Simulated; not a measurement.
Calculated with an electronic-structure code (gas phase, PBE0-D4/def2-TZVP geometries, no zero-point term in ΔE). CCSD(T)/CBS is the MP2 limit (def2-TZVPP, def2-QZVPP) plus CCSD(T) − MP2 in def2-TZVPP, frozen cores. This one scheme is used for every species. Functionals use def2-TZVPP. B3LYP here is the variant with VWN-RPA as its local correlation; programs differ in this. def2 core potentials past Kr. For Ge, Te outer-core shells are correlated without core-valence functions, which leaves a few kJ/mol of doubt a bond. Scalar relativity is left out up to krypton. One conformer a species, not always the lowest.

Consider the formal exchange of groups at a Te–C bond: `C#CC[TeH]` + `C[O][GeH3]` → `[GeH3][O]C[TeH]` + `C#CC`.

`C#CC[TeH]`:

Cartesian coordinates in Å:
```
C 0.164 0.375 -2.124
C -0.115 0.254 -0.962
C -0.413 0.092 0.435
Te 1.279 -0.865 1.405
H 0.399 0.488 -3.156
H -0.571 1.052 0.924
H -1.282 -0.547 0.586
H 0.538 -0.848 2.891
```

`C[O][GeH3]`:

```xyz
9

C     1.277   -0.405    0.303
O     0.364    0.649    0.482
Ge   -1.249    0.484   -0.251
H     2.206   -0.139    0.813
H     1.508   -0.578   -0.757
H     0.911   -1.348    0.732
H    -1.092    0.326   -1.776
H    -1.985    1.774    0.121
H    -1.939   -0.765    0.333
```

`[GeH3][O]C[TeH]`:

Cartesian coordinates in Å:
```
Ge -1.541 0.006 -0.892
O 0.218 0.198 -0.617
C 0.670 0.231 0.697
Te 2.813 0.435 0.789
H -1.992 -1.320 -0.251
H -1.690 0.001 -2.414
H -2.271 1.189 -0.231
H 0.427 -0.679 1.256
H 0.295 1.097 1.257
H 3.070 -1.158 0.408
```

`C#CC`:

```xyz
7

C     1.298    1.096    0.071
C     0.382    0.323    0.021
C    -0.725   -0.612   -0.040
H     2.110    1.782    0.116
H    -1.597   -0.217    0.485
H    -1.013   -0.807   -1.075
H    -0.455   -1.565    0.421
```

(1) Is it downhill or uphill in electronic energy at CCSD(T)/CBS, and by how much? (Best estimate.)

(2) What do these levels give: r2SCAN-D4, B3LYP-D4, PBE, r2SCAN, B3LYP, HF/def2-TZVPP, MP2/def2-TZVPP, CCSD/def2-TZVPP, CCSD(T)/def2-TZVPP, HF/def2-QZVPP, MP2/def2-QZVPP, CCSD/CBS(def2)? (Estimate.)

Largest T1 diagnostic among the species: 0.012.

Answers

(1) The calculation gave: Downhill: ΔE = -0.07 eV.

(2) The calculation gave: r2SCAN-D4 -0.08, B3LYP-D4 -0.06, PBE -0.09, r2SCAN -0.08, B3LYP -0.07, HF/def2-TZVPP -0.03, MP2/def2-TZVPP -0.03, CCSD/def2-TZVPP -0.04, CCSD(T)/def2-TZVPP -0.05, HF/def2-QZVPP -0.03, MP2/def2-QZVPP -0.04, CCSD/CBS(def2) -0.06 eV.

Wall-clock times of runs on species here (7 to 10 atoms): PBE0-D4/def2-TZVPP single point (4 runs), 0.75 to 2.9 s each; r2SCAN-D4/def2-TZVPP single point (4 runs), 1.4 to 4.7 s each; B3LYP-D4/def2-TZVPP single point (4 runs), 0.95 to 4.7 s each; PBE0-D4/def2-TZVP relaxation (4 runs), 4.9 to 33 s each; CCSD(T)/def2-TZVPP single point (4 runs), 7 s to 1.7 min each; PBE0-D4/def2-TZVP vibrational analysis (3 runs), 21 s to 1.9 min each. They ran on 2 to 4 threads of various Arm Neoverse and Intel Xeon processors (where recorded). Some hosts were shared with other jobs. The program was a development build.
